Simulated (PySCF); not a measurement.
PySCF input file for C2H5BBrCl, SMILES CCB(Cl)Br, PBE/def2-TZVP. Geometry optimised at B3LYP-D3(BJ)/def2-SVP. One conformer was computed; it need not be the lowest.

```python
import numpy as np
from pyscf import gto, scf, dft, lo
from pyscf.data import radii
from pyscf.prop.polarizability import rks as pol

mol = gto.M(
    atom='''
    B     0.04482604   -0.15850528   -0.31557364
    Cl    0.50008504    0.98104662   -1.57479484
    Br   -0.23718730    0.52659389    1.46693686
    C    -0.13431011   -1.68777719   -0.59140435
    C     0.09081679   -2.18237484   -2.02240317
    H    -1.14788335   -1.95537468   -0.23485976
    H     0.53366234   -2.21364739    0.11833979
    H     1.11235641   -1.95964420   -2.36754660
    H    -0.60070918   -1.69629332   -2.72798989
    H    -0.06048637   -3.27018052   -2.09850790
    ''',
    basis='def2-TZVP',
    charge=0,
    spin=0,
    max_memory=1600,
    verbose=4,
)
mf = dft.RKS(mol, xc='pbe').density_fit(auxbasis='def2-universal-jkfit')
mf.grids.level = 3
mf.conv_tol = 1e-10
mf.max_cycle = 100
mf.kernel()
mf.analyze()

# [left out here: the lines that compute and print the populations, bond orders and multipoles]
```

Program output:

```
[...]
MO #145 energy= 2.17160545173102   occ= 0
MO #146 energy= 2.1759615066269    occ= 0
MO #147 energy= 2.21633093246196   occ= 0
MO #148 energy= 2.2501916008909    occ= 0
MO #149 energy= 2.257208388894     occ= 0
MO #150 energy= 2.29596475232184   occ= 0
MO #151 energy= 2.31203390509876   occ= 0
MO #152 energy= 2.33658088847447   occ= 0
MO #153 energy= 2.35996794903206   occ= 0
MO #154 energy= 2.36686246383436   occ= 0
MO #155 energy= 2.41279047479352   occ= 0
MO #156 energy= 2.43543689800801   occ= 0
MO #157 energy= 2.47741882541245   occ= 0
MO #158 energy= 2.48711503005857   occ= 0
MO #159 energy= 2.49215075015447   occ= 0
MO #160 energy= 2.55301678509955   occ= 0
MO #161 energy= 2.56286754634336   occ= 0
MO #162 energy= 2.61266864550087   occ= 0
MO #163 energy= 2.67131740845873   occ= 0
MO #164 energy= 2.71985071013746   occ= 0
MO #165 energy= 2.7677732146456    occ= 0
MO #166 energy= 2.78373586959899   occ= 0
MO #167 energy= 2.8325026159292    occ= 0
MO #168 energy= 2.89659288600775   occ= 0
MO #169 energy= 2.9505253200716    occ= 0
MO #170 energy= 2.96856064544918   occ= 0
MO #171 energy= 3.02108101197057   occ= 0
MO #172 energy= 3.02778056168507   occ= 0
MO #173 energy= 3.10242753578689   occ= 0
MO #174 energy= 3.14465835609021   occ= 0
MO #175 energy= 3.15093347636367   occ= 0
MO #176 energy= 3.17493905519347   occ= 0
MO #177 energy= 3.18947802717542   occ= 0
MO #178 energy= 3.31993427148534   occ= 0
MO #179 energy= 3.32957056372392   occ= 0
MO #180 energy= 3.40575284219577   occ= 0
MO #181 energy= 3.41139245044043   occ= 0
MO #182 energy= 3.46611878421505   occ= 0
MO #183 energy= 3.48784481938409   occ= 0
MO #184 energy= 3.66335106146906   occ= 0
MO #185 energy= 3.70264717967678   occ= 0
MO #186 energy= 3.74039046733802   occ= 0
MO #187 energy= 3.82672355963068   occ= 0
MO #188 energy= 3.8882978810624    occ= 0
MO #189 energy= 3.89648967053434   occ= 0
MO #190 energy= 3.93994944622414   occ= 0
MO #191 energy= 3.99726556808355   occ= 0
MO #192 energy= 4.00380740022703   occ= 0
MO #193 energy= 4.10066708721906   occ= 0
MO #194 energy= 4.15955675585723   occ= 0
MO #195 energy= 4.22862272520866   occ= 0
MO #196 energy= 4.26282141996068   occ= 0
MO #197 energy= 4.35423774981851   occ= 0
MO #198 energy= 4.3956613082713    occ= 0
MO #199 energy= 4.42534751657759   occ= 0
MO #200 energy= 4.68753867803486   occ= 0
MO #201 energy= 7.38448051531767   occ= 0
MO #202 energy= 10.5582675595586   occ= 0
MO #203 energy= 10.6640024341728   occ= 0
MO #204 energy= 11.0950610803012   occ= 0
MO #205 energy= 14.1689974429232   occ= 0
MO #206 energy= 22.0225646238602   occ= 0
MO #207 energy= 22.1355623738933   occ= 0
MO #208 energy= 25.0118364169672   occ= 0
 ** Mulliken pop on meta-lowdin orthogonal AOs  **
 ** Mulliken pop  **
pop of  0 B 1s            1.99960
pop of  0 B 2s            0.85137
pop of  0 B 3s            0.00708
pop of  0 B 4s            0.00027
pop of  0 B 5s            0.00023
pop of  0 B 2px           0.47585
pop of  0 B 2py           0.82659
pop of  0 B 2pz           0.69846
pop of  0 B 3px           0.00261
pop of  0 B 3py           0.00903
pop of  0 B 3pz           0.01001
pop of  0 B 4px           0.00015
pop of  0 B 4py           0.00063
pop of  0 B 4pz           0.00032
pop of  0 B 3dxy          0.00158
pop of  0 B 3dyz          0.00244
pop of  0 B 3dz^2         0.00319
pop of  0 B 3dxz          0.00298
pop of  0 B 3dx2-y2       0.00165
pop of  0 B 4dxy          0.00017
pop of  0 B 4dyz          0.00075
pop of  0 B 4dz^2         0.00024
pop of  0 B 4dxz          0.00008
pop of  0 B 4dx2-y2       0.00011
pop of  0 B 4f-3          0.00065
pop of  0 B 4f-2          0.00046
pop of  0 B 4f-1          0.00113
pop of  0 B 4f+0          0.00075
pop of  0 B 4f+1          0.00054
pop of  0 B 4f+2          0.00060
pop of  0 B 4f+3          0.00046
pop of  1 Cl 1s           1.99999
pop of  1 Cl 2s           1.99963
pop of  1 Cl 3s           1.81264
pop of  1 Cl 4s           0.00354
pop of  1 Cl 5s           0.00021
pop of  1 Cl 2px          1.99989
pop of  1 Cl 2py          1.99989
pop of  1 Cl 2pz          1.99988
pop of  1 Cl 3px          1.77494
pop of  1 Cl 3py          1.74088
pop of  1 Cl 3pz          1.67650
pop of  1 Cl 4px          0.00129
pop of  1 Cl 4py          0.00312
pop of  1 Cl 4pz          0.00385
pop of  1 Cl 5px          0.00011
pop of  1 Cl 5py          0.00016
pop of  1 Cl 5pz          0.00015
pop of  1 Cl 6px          0.00003
pop of  1 Cl 6py          0.00013
pop of  1 Cl 6pz          0.00012
pop of  1 Cl 3dxy         0.00203
pop of  1 Cl 3dyz         0.00692
pop of  1 Cl 3dz^2        0.00257
pop of  1 Cl 3dxz         0.00243
pop of  1 Cl 3dx2-y2      0.00192
pop of  1 Cl 4dxy         0.00007
pop of  1 Cl 4dyz         0.00006
pop of  1 Cl 4dz^2        0.00026
pop of  1 Cl 4dxz         0.00004
pop of  1 Cl 4dx2-y2      0.00012
pop of  1 Cl 4f-3         0.00004
pop of  1 Cl 4f-2         0.00025
pop of  1 Cl 4f-1         0.00038
pop of  1 Cl 4f+0         0.00011
pop of  1 Cl 4f+1         0.00007
pop of  1 Cl 4f+2         0.00024
pop of  1 Cl 4f+3         0.00006
pop of  2 Br 1s           1.99997
pop of  2 Br 2s           1.99923
pop of  2 Br 3s           1.99823
pop of  2 Br 4s           1.88561
pop of  2 Br 5s           0.00366
pop of  2 Br 6s           0.00183
pop of  2 Br 2px          1.99998
pop of  2 Br 2py          1.99998
pop of  2 Br 2pz          1.99998
pop of  2 Br 3px          1.99972
pop of  2 Br 3py          1.99974
pop of  2 Br 3pz          1.99966
pop of  2 Br 4px          1.81495
pop of  2 Br 4py          1.87783
pop of  2 Br 4pz          1.45361
pop of  2 Br 5px          0.00089
pop of  2 Br 5py          0.00309
pop of  2 Br 5pz          0.00358
pop of  2 Br 6px          0.00019
pop of  2 Br 6py          0.00022
pop of  2 Br 6pz          0.00030
pop of  2 Br 3dxy         1.99989
pop of  2 Br 3dyz         1.99986
pop of  2 Br 3dz^2        1.99985
pop of  2 Br 3dxz         1.99986
pop of  2 Br 3dx2-y2      1.99989
pop of  2 Br 4dxy         0.00058
pop of  2 Br 4dyz         0.00299
pop of  2 Br 4dz^2        0.00451
pop of  2 Br 4dxz         0.00191
pop of  2 Br 4dx2-y2      0.00038
pop of  2 Br 5dxy         0.00007
pop of  2 Br 5dyz         0.00040
pop of  2 Br 5dz^2        0.00023
pop of  2 Br 5dxz         0.00010
pop of  2 Br 5dx2-y2      0.00010
pop of  2 Br 6dxy         0.00001
pop of  2 Br 6dyz         0.00003
pop of  2 Br 6dz^2        0.00002
pop of  2 Br 6dxz         0.00001
pop of  2 Br 6dx2-y2      0.00001
pop of  2 Br 4f-3         0.00001
pop of  2 Br 4f-2         0.00013
pop of  2 Br 4f-1         0.00052
pop of  2 Br 4f+0         0.00045
pop of  2 Br 4f+1         0.00023
pop of  2 Br 4f+2         0.00009
pop of  2 Br 4f+3         0.00001
pop of  3 C 1s            1.99985
pop of  3 C 2s            1.00986
pop of  3 C 3s            0.00196
pop of  3 C 4s            0.00091
pop of  3 C 5s            0.00004
pop of  3 C 2px           1.10201
pop of  3 C 2py           1.14343
pop of  3 C 2pz           1.04069
pop of  3 C 3px           0.00185
pop of  3 C 3py           0.00174
pop of  3 C 3pz           0.00279
pop of  3 C 4px           0.00023
pop of  3 C 4py           0.00063
pop of  3 C 4pz           0.00053
pop of  3 C 3dxy          0.00012
pop of  3 C 3dyz          0.00047
pop of  3 C 3dz^2         0.00081
pop of  3 C 3dxz          0.00099
pop of  3 C 3dx2-y2       0.00064
pop of  3 C 4dxy          0.00019
pop of  3 C 4dyz          0.00043
pop of  3 C 4dz^2         0.00017
pop of  3 C 4dxz          0.00018
pop of  3 C 4dx2-y2       0.00018
pop of  3 C 4f-3          0.00048
pop of  3 C 4f-2          0.00009
pop of  3 C 4f-1          0.00036
pop of  3 C 4f+0          0.00051
pop of  3 C 4f+1          0.00020
pop of  3 C 4f+2          0.00010
pop of  3 C 4f+3          0.00021
pop of  4 C 1s            1.99985
pop of  4 C 2s            1.03199
pop of  4 C 3s            0.00217
pop of  4 C 4s            0.00080
pop of  4 C 5s            0.00002
pop of  4 C 2px           1.13477
pop of  4 C 2py           1.12113
pop of  4 C 2pz           1.03464
pop of  4 C 3px           0.00170
pop of  4 C 3py           0.00239
pop of  4 C 3pz           0.00235
pop of  4 C 4px           0.00020
pop of  4 C 4py           0.00043
pop of  4 C 4pz           0.00043
pop of  4 C 3dxy          0.00044
pop of  4 C 3dyz          0.00051
pop of  4 C 3dz^2         0.00080
pop of  4 C 3dxz          0.00055
pop of  4 C 3dx2-y2       0.00099
pop of  4 C 4dxy          0.00004
pop of  4 C 4dyz          0.00011
pop of  4 C 4dz^2         0.00017
pop of  4 C 4dxz          0.00024
pop of  4 C 4dx2-y2       0.00029
pop of  4 C 4f-3          0.00051
pop of  4 C 4f-2          0.00007
pop of  4 C 4f-1          0.00039
pop of  4 C 4f+0          0.00037
pop of  4 C 4f+1          0.00018
pop of  4 C 4f+2          0.00014
pop of  4 C 4f+3          0.00024
pop of  5 H 1s            0.84902
pop of  5 H 2s            0.00397
pop of  5 H 3s            0.00250
pop of  5 H 2px           0.00046
pop of  5 H 2py           0.00017
pop of  5 H 2pz           0.00014
pop of  6 H 1s            0.84872
pop of  6 H 2s            0.00397
pop of  6 H 3s            0.00250
pop of  6 H 2px           0.00023
pop of  6 H 2py           0.00026
pop of  6 H 2pz           0.00028
pop of  7 H 1s            0.87563
pop of  7 H 2s            0.00363
pop of  7 H 3s            0.00239
pop of  7 H 2px           0.00048
pop of  7 H 2py           0.00009
pop of  7 H 2pz           0.00014
pop of  8 H 1s            0.87571
pop of  8 H 2s            0.00362
pop of  8 H 3s            0.00239
pop of  8 H 2px           0.00023
pop of  8 H 2py           0.00015
pop of  8 H 2pz           0.00031
pop of  9 H 1s            0.87588
pop of  9 H 2s            0.00360
pop of  9 H 3s            0.00233
pop of  9 H 2px           0.00006
pop of  9 H 2py           0.00055
pop of  9 H 2pz           0.00009
 [note: PySCF takes these on meta-Lowdin orbitals]
 ** Mulliken atomic charges  **
charge of    0B =      0.10001
charge of    1Cl =     -0.03454
charge of    2Br =     -0.05437
charge of    3C =     -0.31263
charge of    4C =     -0.33895
charge of    5H =      0.14373
charge of    6H =      0.14404
charge of    7H =      0.11764
charge of    8H =      0.11757
charge of    9H =      0.11749
Dipole moment(X, Y, Z, Debye): -0.11870, -1.38143, -0.44250
Mulliken charges [ 0.1109 -0.0945 -0.0691 -0.2534 -0.3341  0.1354  0.1355  0.1237  0.1236
  0.122 ] spin [0. 0. 0. 0. 0. 0. 0. 0. 0. 0.]
lowdin charges [-1.2738  0.6118  0.5189 -0.2808 -0.3098  0.1788  0.1792  0.1266  0.1267
  0.1223] spin [0. 0. 0. 0. 0. 0. 0. 0. 0. 0.]
meta_lowdin charges [ 0.1    -0.0345 -0.0544 -0.3126 -0.339   0.1437  0.144   0.1176  0.1176
  0.1175] spin [0. 0. 0. 0. 0. 0. 0. 0. 0. 0.]
IAO charges [ 0.0937 -0.0288 -0.0159 -0.4148 -0.4219  0.174   0.1743  0.1462  0.1462
  0.1469] spin [0. 0. 0. 0. 0. 0. 0. 0. 0. 0.]
bond order B1-Cl2: Mayer 1.337, Wiberg (Lowdin) 2.166
bond order B1-Br3: Mayer 1.318, Wiberg (Lowdin) 2.057
bond order Cl2-Br3: Mayer 0.042, Wiberg (Lowdin) 0.139
bond order B1-C4: Mayer 1.077, Wiberg (Lowdin) 1.321
bond order Cl2-C4: Mayer -0.015, Wiberg (Lowdin) 0.113
bond order Br3-C4: Mayer -0.009, Wiberg (Lowdin) 0.141
bond order B1-C5: Mayer 0.003, Wiberg (Lowdin) 0.197
bond order C4-C5: Mayer 0.990, Wiberg (Lowdin) 1.267
bond order B1-H6: Mayer 0.040, Wiberg (Lowdin) 0.137
bond order C4-H6: Mayer 0.911, Wiberg (Lowdin) 0.780
bond order B1-H7: Mayer 0.040, Wiberg (Lowdin) 0.137
bond order C4-H7: Mayer 0.910, Wiberg (Lowdin) 0.779
bond order C5-H8: Mayer 0.968, Wiberg (Lowdin) 0.902
bond order C5-H9: Mayer 0.968, Wiberg (Lowdin) 0.902
bond order C5-H10: Mayer 0.960, Wiberg (Lowdin) 0.904
dipole / D [-0.1187 -1.3814 -0.4425] traceless quadrupole (Buckingham) / D A [[ 0.5451 -0.1598  0.6122]
 [-0.1598  0.9519  0.8677]
 [ 0.6122  0.8677 -1.497 ]]
ESP charges [ 0.0539 -0.0752 -0.1088  0.2477 -0.276  -0.0161 -0.0171  0.0669  0.0655
  0.0591]
Isotropic polarizability 72.3960731974
Polarizability anisotropy 26.9109354571
 [note: in bohr^3; PySCF takes this from the diagonal elements only. The tensor is not diagonal in these axes, so the rotation-invariant anisotropy is larger]
```

The run converged.

Cost: around 2.2 core-minutes (rough).
